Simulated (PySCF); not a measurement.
PySCF input:

```python
from pyscf import gto, scf, dft

mol = gto.M(
    atom='''
    Bi   -0.00000000   -0.00000000   -0.41843494
    Cl    0.00000000    0.00000000    2.04294704
    ''',
    basis='def2-tzvpd',
    ecp='def2-tzvp',
    charge=0,
    spin=2,
    symmetry='C2v',
    verbose=4,
)

mf = dft.UKS(mol, xc='m062x').density_fit(auxbasis='def2-universal-jkfit')
mf.grids.level = 4
mf.conv_tol = 1e-9
mf.max_cycle = 100
mf.max_memory = 1500
mf.kernel()
if not mf.converged:
    mf = mf.newton()
    mf.kernel(mf.make_rdm1())
mf.analyze()
```

Task: What final total energy does it print?

Result: -674.74416 Eh (M06-2X/def2-TZVPD).
